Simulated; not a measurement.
`[CH3][Zn][CH2]F` + CH₄ → `C[CH2][Zn][CH3]` + H–F  (formal exchange of groups at a C–F bond)

Gas-phase electronic energies from the program, PBE0-D4/def2-TZVP geometries. CCSD(T)/CBS adds triple-zeta CCSD(T) − MP2 to the extrapolated MP2 energy (def2 sets, frozen cores). This one scheme is used for every species. Functionals use def2-TZVPP. Scalar relativity is left out up to krypton. Each species was taken in one conformer, which may not be the lowest.

```json
{"level": "PBE-D4", "ΔE (kJ/mol)": "-39.2", "difference from CCSD(T)/CBS": "13.8"}
{"level": "r2SCAN-D4", "ΔE (kJ/mol)": "-37.1", "difference from CCSD(T)/CBS": "15.9"}
{"level": "ωB97M-V", "ΔE (kJ/mol)": "-39.3", "difference from CCSD(T)/CBS": "13.7"}
{"level": "r2SCAN", "ΔE (kJ/mol)": "-36.0", "difference from CCSD(T)/CBS": "17.0"}
{"level": "SCS-MP2/def2-TZVPP", "ΔE (kJ/mol)": "-51.3", "difference from CCSD(T)/CBS": "1.7"}
{"level": "CCSD/def2-TZVPP", "ΔE (kJ/mol)": "-48.4", "difference from CCSD(T)/CBS": "4.6"}
{"level": "CCSD(T)/def2-TZVPP", "ΔE (kJ/mol)": "-50.4", "difference from CCSD(T)/CBS": "2.6"}
{"level": "HF/def2-QZVPP", "ΔE (kJ/mol)": "-26.9", "difference from CCSD(T)/CBS": "26.1"}
{"level": "MP2/def2-QZVPP", "ΔE (kJ/mol)": "-63.2", "difference from CCSD(T)/CBS": "-10.2"}
{"level": "MP2/CBS(def2)", "ΔE (kJ/mol)": "-64.3", "difference from CCSD(T)/CBS": "-11.3"}
{"level": "CCSD(T)/CBS", "ΔE (kJ/mol)": "-53.0", "difference from CCSD(T)/CBS": "0"}
```

Largest T1 diagnostic among the species: 0.013.

The D4 term adds −5.9 kJ/mol with B3LYP and −3.2 kJ/mol with PBE0; it sums over pairs of atoms, weighted by their polarisabilities, and B3LYP, whose exchange is more repulsive, gets the larger term. From PBE to PBE0 (25 % exact exchange), in def2-TZVPP and without D4, ΔE moves by −6.4 kJ/mol. In def2-TZVPP, CCSD(T) changes the Hartree–Fock value by −23.4 kJ/mol (the triples alone add −2.0 kJ/mol) and MP2 changes it by −34.8 kJ/mol.

B3LYP here is the variant with VWN-RPA as its local correlation; programs differ in this.

CCSD(T)/CBS has its own doubt, a few kJ/mol, so smaller differences from it don't rank the levels.

Wall-clock times of runs on species here (2 to 12 atoms): CCSD(T)/def2-TZVPP single point (2 runs), 0.25 to 0.55 s each on 2 threads; B97M-V/def2-TZVPP single point (3 runs), 0.45 to 24 s each on 2 threads; PBE0-D4/def2-TZVP vibrational analysis (3 runs), 1.2 to 99 s each on 2 threads, plus one NVIDIA H100 GPU for one of the runs; PBE0-D4/def2-TZVP relaxation (4 runs), 0.76 to 12 s each on 2 to 4 threads, plus one NVIDIA H100 GPU for one of the runs. They ran on AMD EPYC 7R13 or Intel Xeon 6975P-C (where recorded). Some hosts and some GPUs were shared, so the times are rough. The program was a development build.
